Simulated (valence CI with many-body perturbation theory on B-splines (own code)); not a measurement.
## E1 transitions of Ds7+

Computed by configuration interaction combined with many-body perturbation theory (CI+MBPT): three valence electrons over a frozen Dirac-Fock core [Rn] 5f14, a basis of 7 s, 7 p, 8 d, 6 f, 4 g, 1 h functions for each j, with the one-electron correlation potential Σ1, the two-electron term Σ2, the three-electron term Σ3, Breit, model QED; selected CI, second order for the rest, scaled by the run's own slope (own B-spline code, finite nucleus).

No measured spectrum was set against this ion. As an estimate, terms of the open shell hold to 2 to 4 % of their energy, and close levels can change places; different configurations can be misplaced against each other by 1,000 to 8,000 cm⁻¹. The list stops below the first excitations out of the core. The start configuration was taken from a lighter ion of the sequence.

Lines 51 to 100 of 445 in falling wavelength, among levels below 278080 cm⁻¹, chosen from the strongest by gf and those to the six lowest levels. Wavelengths and rates use the calculated energies, so an error of 2000 cm⁻¹ moves a line at 171.3 nm by 3.4 % and its rate by three times that or more. Electric multipoles are in the length gauge, E1 and E2 with the static RPA response of the core. Weak lines are less certain than strong ones. Lines between different terms over intervals too small for the method are left out, as are lines whose strength nearly cancels. The highest levels of a list are the least certain.

Levels are named by their leading jj configuration (3d3/2^4 stands for four electrons in 3d with j = 3/2), which in mixed levels can hold well under half, so a name can repeat and another be missing. Letters in brackets count levels of one name in rising energy.

```tsv
λ vac (nm)	Upper	Lower	A (s⁻¹)	log gf	Branch %
171.3	(6d3/2 6d5/2 7p1/2) J=3/2 [b]	(6d5/2^2 7s) J=3/2	2.85e+06	-2.30	0.0
170.2	(6d3/2^2 7p1/2) J=1/2	(6d3/2 6d5/2 7s) J=1/2	2.03e+07	-1.75	0.3
170.1	(6d3/2 6d5/2 7p1/2) J=7/2 [a]	(6d5/2^2 7s) J=9/2	2.98e+05	-2.99	0.0
167.5	(6d3/2 6d5/2 7p1/2) J=3/2 [a]	(6d5/2^2 7s) J=5/2	3.89e+06	-2.18	0.1
166.7	(6d3/2^2 7p3/2) J=3/2	(6d3/2 7s^2) J=3/2	1.21e+05	-3.70	0.0
164.7	(6d3/2 6d5/2 7p1/2) J=9/2	(6d5/2^2 7s) J=7/2	2.83e+06	-1.94	0.0
163.2	(6d3/2^2 7p3/2) J=5/2	(6d3/2 7s^2) J=3/2	6.75e+06	-1.79	0.0
162.6	(6d3/2 6d5/2 7p1/2) J=5/2 [b]	(6d5/2^2 7s) J=7/2	1.64e+05	-3.41	0.0
162.2	(6d3/2^2 7p3/2) J=1/2	(6d3/2 7s^2) J=3/2	7.64e+06	-2.22	0.0
160.0	(6d3/2^2 7p1/2) J=3/2	(6d3/2 6d5/2 7s) J=3/2 [a]	2.96e+04	-4.34	0.0
159.2	(6d3/2^2 7p1/2) J=5/2	(6d3/2 6d5/2 7s) J=7/2 [a]	6.34e+04	-3.84	0.0
155.5	(6d3/2 6d5/2 7p1/2) J=5/2 [b]	(6d5/2^2 7s) J=5/2	1.77e+06	-2.41	0.0
154.5	(6d3/2 6d5/2 7p1/2) J=7/2 [b]	(6d5/2^2 7s) J=7/2	2.62e+06	-2.12	0.0
152.5	(6d3/2^2 7p1/2) J=1/2	(6d3/2 6d5/2 7s) J=3/2 [b]	4.81e+05	-3.47	0.0
150.5	(6d3/2^2 7p1/2) J=3/2	(6d3/2 6d5/2 7s) J=5/2 [a]	1.13e+07	-1.81	0.1
148.1	(6d3/2 6d5/2 7p1/2) J=7/2 [b]	(6d5/2^2 7s) J=5/2	4.26e+05	-2.95	0.0
146.2	(6d3/2 6d5/2 7p1/2) J=3/2 [b]	(6d5/2^2 7s) J=5/2	2.27e+06	-2.54	0.0
143.2	(6d3/2 6d5/2 7p1/2) J=9/2	(6d5/2^2 7s) J=9/2	1.09e+07	-1.47	0.2
142.7	(6d5/2^2 7p1/2) J=3/2	(6d5/2^2 7s) J=1/2	2.34e+06	-2.54	0.0
140.5	(6d3/2^2 7p1/2) J=5/2	(6d5/2^3) J=5/2	1.25e+05	-3.65	0.0
135.4	(6d3/2 6d5/2 7p1/2) J=7/2 [b]	(6d5/2^2 7s) J=9/2	3.69e+06	-2.09	0.0
134.4	(6d5/2^2 7p1/2) J=1/2	(6d3/2 7s^2) J=3/2	1.96e+07	-1.97	0.2
133.6	(6d3/2 7s 7p1/2) J=3/2	(6d3/2 7s^2) J=3/2	6.31e+07	-1.17	0.9
132.7	(6d3/2^2 7p1/2) J=1/2	(6d3/2 6d5/2 7s) J=3/2 [a]	3.38e+05	-3.75	0.0
132.6	(6d3/2 6d5/2 7p1/2) J=7/2 [a]	(6d3/2 6d5/2 7s) J=7/2 [b]	7.69e+05	-2.79	0.0
131.0	(6d3/2 6d5/2 7p1/2) J=5/2 [a]	(6d3/2 6d5/2 7s) J=7/2 [b]	2.24e+07	-1.46	0.3
130.8	(6d3/2 6d5/2 7p1/2) J=3/2 [a]	(6d3/2 6d5/2 7s) J=1/2	5.52e+07	-1.25	0.8
130.1	(6d3/2 6d5/2 7p1/2) J=5/2 [a]	(6d3/2 6d5/2 7s) J=3/2 [b]	4.84e+07	-1.13	0.7
129.9	(6d3/2^2 7p3/2) J=3/2	(6d5/2^2 7s) J=1/2	1.18e+05	-3.92	0.0
127.8	(6d3/2^2 7p1/2) J=5/2	(6d5/2^3) J=3/2	2.27e+06	-2.48	0.1
127.1	(6d3/2^2 7p3/2) J=1/2	(6d5/2^2 7s) J=1/2	1.37e+06	-3.18	0.0
127.1	(6d3/2 6d5/2 7p1/2) J=1/2	(6d3/2 6d5/2 7s) J=1/2	9.76e+07	-1.33	1.3
126.0	(6d3/2^2 7p1/2) J=3/2	(6d3/2^2 7s) J=1/2	2.77e+06	-2.58	0.0
124.3	(6d3/2^2 7p1/2) J=3/2	(6d5/2^3) J=5/2	4.03e+05	-3.43	0.0
123.4	(6d3/2 6d5/2 7p1/2) J=7/2 [a]	(6d3/2 6d5/2 7s) J=5/2 [b]	1.32e+08	-0.62	2.7
122.0	(6d3/2 6d5/2 7p1/2) J=5/2 [a]	(6d3/2 6d5/2 7s) J=5/2 [b]	6.00e+06	-2.10	0.1
120.1	(6d3/2 6d5/2 7p1/2) J=3/2 [a]	(6d3/2 6d5/2 7s) J=3/2 [b]	2.98e+07	-1.59	0.4
119.8	(6d3/2 6d5/2 7p1/2) J=7/2 [a]	(6d3/2 6d5/2 7s) J=9/2	2.32e+07	-1.40	0.5
117.9	(6d3/2^2 7p1/2) J=5/2	(6d3/2^2 7s) J=5/2	3.80e+08	-0.32	14.8
117.8	(6d5/2^2 7p1/2) J=3/2	(6d5/2^2 7s) J=3/2	1.18e+08	-1.01	1.3
117.4	(6d3/2 6d5/2 7p1/2) J=3/2 [b]	(6d3/2 6d5/2 7s) J=1/2	2.50e+08	-0.69	2.7
117.0	(6d3/2 6d5/2 7p1/2) J=1/2	(6d3/2 6d5/2 7s) J=3/2 [b]	2.63e+08	-0.97	3.5
116.5	(6d5/2^2 7p1/2) J=5/2	(6d5/2^2 7s) J=3/2	4.55e+08	-0.26	5.4
115.6	(6d3/2 6d5/2 7p1/2) J=9/2	(6d3/2 6d5/2 7s) J=7/2 [b]	4.93e+08	0.00	8.2
115.4	(6d3/2 6d5/2 7p1/2) J=5/2 [a]	(6d3/2 6d5/2 7s) J=3/2 [a]	1.76e+07	-1.68	0.3
114.6	(6d3/2 6d5/2 7p1/2) J=5/2 [b]	(6d3/2 6d5/2 7s) J=7/2 [b]	6.80e+05	-3.10	0.0
114.4	(6d5/2^2 7p1/2) J=7/2	(6d5/2^2 7s) J=7/2	2.93e+08	-0.34	3.0
114.3	(6d3/2^2 7p1/2) J=3/2	(6d5/2^3) J=3/2	9.33e+03	-5.14	0.0
113.8	(6d3/2 6d5/2 7p1/2) J=5/2 [b]	(6d3/2 6d5/2 7s) J=3/2 [b]	2.72e+08	-0.50	2.8
113.2	(6d3/2 6d5/2 7p1/2) J=3/2 [a]	(6d3/2 6d5/2 7s) J=5/2 [b]	4.40e+08	-0.47	6.4
```

Problem. How does gf follow from A for the line at 130.8 nm?

Solution. gf = 1.4992 × (2J+1)_upper × A / σ², with σ = 76449 cm⁻¹ and 2J+1 = 4: gf = 0.0567.

The calculation behind this took 99 s on one thread of Intel Xeon at 2.3 GHz. The host was shared, so the time is rough.
